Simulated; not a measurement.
Isolated molecules relaxed with PBE0-D4/def2-TZVP; ΔE leaves out vibrations. CCSD(T)/CBS adds triple-zeta CCSD(T) − MP2 to the extrapolated MP2 energy (def2 sets, frozen cores). DFT in def2-TZVPP. Elements past krypton have def2 core potentials. For In, Sn outer-core shells are correlated without core-valence functions, which leaves a few kJ/mol of doubt a bond. One conformer a species, not always the lowest.

Consider the redistribution: `C[N](C)[Sn]([F])([F])[F]` + `C=[CH][InH2]` → `C=[CH][Sn]([F])([F])[F]` + `C[N](C)[InH2]`.

```csv
level,ΔE (kJ/mol)
r2SCAN0,-36.6
HF/def2-QZVPP,-25.0
```

Question: What does CCSD(T)/CBS give? (Best estimate.)

Answer: the program gave: -38.0 kJ/mol. The listed levels differ from it by 1.4, 13.0 kJ/mol.

Largest T1 diagnostic among the species: 0.017.

Leaving LDA and LC-ωPBE aside and taking each functional with its dispersion term where it has one, the values, not all of them listed here, spread over 8.9 kJ/mol, from BLYP-D4 to ωB97X-V. LDA lies −6.7 kJ/mol from PBE without D4. From BLYP to BHLYP (50 % exact exchange), in def2-TZVPP and without D4, ΔE moves by +8.5 kJ/mol.

CCSD(T)/CBS has its own doubt, a few kJ/mol and more with outer-core shells, so smaller differences from it don't rank the levels.

Wall times of runs on species here: PBE0-D4/def2-TZVP vibrational analysis (4 runs), 51 s to 2.9 min each. They ran on 2 to 4 threads of AMD EPYC 7R13 or Arm Neoverse V2 (where recorded), plus one NVIDIA H100 GPU for one of the runs. Some shared hosts and GPUs; development build.
